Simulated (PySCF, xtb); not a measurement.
B(H)3(HOMe) (CH₇BO), SMILES B.CO (of its parts, which are bonded in the computed structure), neutral, multiplicity 1.

Harmonic wavenumbers (cm⁻¹) from GFN2-xTB (xtb) at its own minimum, in rising order: 160, 209, 287, 472, 679, 869, 910, 1044, 1049, 1133, 1138, 1239, 1242, 1266, 1402, 1453, 1475, 2439, 2514, 2535, 2982, 2988, 3050, 3505.

**Question.** What does PBE-D3(BJ)/def2-TZVP (PySCF 2.14.0) give at its own minimum? (An estimate is asked for; the answer gives what the named calculation found.)

**Answer.** 144, 197, 283, 519, 625, 872, 917, 984, 1091, 1130, 1140, 1144, 1158, 1318, 1413, 1430, 1453, 2395, 2468, 2501, 2984, 3070, 3107, 3677. Paired by order, the mean absolute difference is 41 cm⁻¹ and the zero-point energies are 51.5 and 51.5 kcal/mol.
